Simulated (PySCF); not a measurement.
Stepwise substitution at one centre (In CH3-SH). Gas-phase values, no solvent. One relaxed conformer stands for each flexible species; it need not be the lowest. Strings in code marks are SMILES.

The T1 excitation (TDA) from two functionals at the same geometries (PBE0-D4/def2-TZVP), both in PySCF: PBE-D3(BJ)/def2-TZVP and B3LYP-D3(BJ)/def2-TZVP. B3LYP has the VWN-RPA correlation part, as in Gaussian. Excitations are Tamm–Dancoff values on a coarser integration grid. The basis has no diffuse functions, so Rydberg states are missing or too high.

| species | PBE-D3(BJ)/def2-TZVP (eV) | B3LYP-D3(BJ)/def2-TZVP (eV) |
|---|---|---|
| 0 of 3 CH3 replaced by SH (`[CH3][In]([CH3])[CH3]`) | 4.13 | 4.33 |
| 1 of 3 CH3 replaced by SH (`[CH3][In]([CH3])[SH]` (C–In–S–H torsion 0°)) | 3.97 | 4.29 |
| 2 of 3 CH3 replaced by SH (`[SH][In]([CH3])[SH]` (S–In–S–H torsion 180°, S–In–S–H torsion 0°)) | 4.08 | 4.42 |

Over these rows, drawn at random from the members with no instability flagged (it was tested for open shells, ions and some series alone), PBE minus B3LYP-D3(BJ): mean -0.28 eV, from -0.33 eV to -0.20 eV.
